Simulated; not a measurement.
Reactions of C2HFSe (`FC#C[SeH]`).

Computed with an electronic-structure code on PBE0-D4/def2-TZVP structures; ΔE is electronic, products minus reactants. CBS: MP2 limit from def2 TZ/QZ plus the TZ coupled-cluster correction, frozen cores. This one scheme is used for every species. DFT in def2-TZVPP. B3LYP here is the variant with VWN-RPA as its local correlation; programs differ in this. Elements past krypton have def2 core potentials. For Ga, Se, Sn outer-core shells are correlated without core-valence functions, which leaves a few kJ/mol of doubt a bond. Scalar relativity is left out up to krypton. One conformer a species, not always the lowest. Close contacts that the SMILES don't draw, and that count in the energies: Se···B 2.35 Å in `CBC[SeH]`.

| reaction | r2SCAN-D4 (kJ/mol) | B3LYP-D4 (kJ/mol) | PBE-D4 (kJ/mol) | B2PLYP (kJ/mol) |
| --- | --- | --- | --- | --- |
| `FC#C[SeH]` + NH₃ → `NC#CF` + H₂Se | 24 | 22 | 22 | 27 |
| `FC#C[SeH]` + `[SeH][SnH3]` → `[SeH][SnH2][SeH]` + `C#CF` | -126 | -126 | -121 | -124 |
| `FC#C[SeH]` + `[Cl][AlH][Cl]` → `[Cl][Al]([Cl])[SeH]` + `C#CF` | -165 | -159 | -156 | -159 |
| `FC#C[SeH]` + `O=[CH][AlH][F]` → `[F][AlH][SeH]` + `O=CC#CF` | -195 | -180 | -183 | -181 |
| `FC#C[SeH]` + `CBCCO` → `CBC[SeH]` + `OCC#CF` | -38 | -33 | -43 | -33 |
| `FC#C[SeH]` → `FC1=C[Se]1` | -6 | 4 | -11 | 6 |
| `FC#C[SeH]` + H₂S → `FC#CS` + H₂Se | -2 | 0 | -2 | 2 |
| `FC#C[SeH]` + `OPO` → `OP(O)[SeH]` + `C#CF` | -83 | -77 | -79 | -70 |
| `FC#C[SeH]` + `[F][GaH][SH]` → `[F][GaH][SeH]` + `FC#CS` | -13 | -13 | -14 | -10 |
| `FC#C[SeH]` + `C=C` → `C=CC#C[SeH]` + H–F | -143 | -139 | -140 | -141 |

Question: Give the CCSD(T)/CBS values in the same order. (An estimate is asked.)

Answer: The calculation gave: 31, -135, -169, -183, -37, 2, 4, -76, -10, -149 kJ/mol.

Largest T1 diagnostic: 0.015, for `O=CC#CF`.

Wall-clock times of runs on species here (2 to 14 atoms): PBE-D4/def2-TZVPP single point (25 runs), 0.2 to 3.2 s each; PBE0-D4/def2-TZVP vibrational analysis (24 runs), 1.2 s to 3.1 min each. They ran on 2 to 4 threads of various AMD EPYC, Arm Neoverse and Intel Xeon processors (where recorded). Some hosts were shared, so the times are rough. The program was a development build.
